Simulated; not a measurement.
Species: Sm3+. Configuration: [Xe] 4f3 5d2 (not the ground configuration).

All-electron calculation, scalar-relativistic Kohn-Sham, r2SCAN, spin-polarised, spherical densities, finite nucleus; open shells are filled with parallel spins first (spin-orbit coupling, left out, can overturn this in heavy ions); meta-GGA in the generalised Kohn-Sham scheme; Fermi nuclear charge, rms radius 5.0819 fm. Program: a radial shooting solver on a logarithmic mesh with Libxc functionals.

Energy parts (hartree):
total: -10425.3397
kinetic: 11143.9765
electron-nucleus: -25277.3689
Hartree: 3942.0656
exchange-correlation: -234.0129

Orbitals (lengths in bohr, moments of r in powers of bohr):
orbital,occ.,eigenvalue (hartree),<r^4>
1s down,1,-1719.589,1.319e-06
1s up,1,-1719.589,1.319e-06
2s up,1,-283.2908,0.0002124
2s down,1,-283.2850,0.0002123
2p up,3,-252.7683,0.0001577
2p down,3,-252.7638,0.0001577
3s up,1,-63.90828,0.008301
3s down,1,-63.85117,0.008279
3p up,3,-54.31724,0.008706
3p down,3,-54.25945,0.008679
3d up,5,-41.32414,0.007064
3d down,5,-41.27613,0.007031
4s up,1,-14.34965,0.2019
4s down,1,-14.20516,0.2022
4p up,3,-11.15519,0.2610
4p down,3,-11.01084,0.2617
4d up,5,-6.65150,0.4030
4d down,5,-6.50593,0.4062
5s up,1,-2.98544,5.762
5s down,1,-2.88671,5.847
5p up,3,-2.13855,9.776
5p down,3,-2.04199,9.829
4f up,3,-1.77252,1.493
4f down,0,-1.62806,1.560
5d up,2,-1.05984,33.31
5d down,0,-0.95297,34.23

The highest occupied level is 5d up at -28.840 eV. The configuration is held as typed, so some empty levels lie below it. The spin density at the nucleus is -2.852 e/bohr^3 (1s 0.034, 2s -0.924, 3s -8.306, 4s 2.343, 5s 4.001).

Time and hardware: the calculation behind this took 0.21 s of wall time on one thread (processor not recorded).
